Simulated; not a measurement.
Co XXIII, 5 electrons, occupied as [He] 2s2 2p1.

Calculated with a radial shooting solver on a logarithmic mesh with Libxc functionals: Dirac Kohn-Sham, PBEsol, spin-unpolarised, spherical densities, point nucleus; open shells fill j = l - 1/2 first.

Energy parts (eV):
part                      energy
total                 -25836.478
kinetic                26364.478
electron-nucleus      -53878.561
Hartree                 2330.503
exchange-correlation    -652.898

Orbitals (lengths in bohr, moments of r in powers of bohr; r(90%) holds 90 % of the orbital's charge):
orbital  occ.  eigenvalue (eV)  r(90%)      <r>       <r^4>
1s1/2       2        -8927.284  0.0998  0.05592  0.00004502
2s1/2       2        -1971.062   0.360   0.2351    0.006974
2p1/2       1        -1901.724   0.323   0.2003    0.004504
2p3/2       0        -1882.999   0.326   0.2028    0.004689
3s1/2       0        -822.7451   0.796   0.5509      0.1717
3p1/2       0        -800.6385   0.769   0.5217      0.1476
3p3/2       0        -795.4994   0.774   0.5254      0.1514
3d3/2       0        -773.5208   0.680   0.4498     0.08760
3d5/2       0        -772.1195   0.682   0.4510     0.08837

The highest occupied level is 2p1/2 at -1901.7 eV. The density falls to 0.001 e/bohr^3 at r = 0.74 bohr. For comparison, the ionisation energy in NIST's Atomic Spectra Database is 1961 eV (semi-empirical). In exact Kohn-Sham theory the highest level is minus the ionisation energy, but local and semilocal functionals leave it too shallow, through self-interaction and a potential that decays too fast; potentials with the right tail come closer.

Beside tabulated values, note that spin-unpolarised runs miss the spin-polarisation part of the exchange energy of open shells.

Run time: the calculation behind this took 0.07 s of wall time on one thread (processor not recorded).
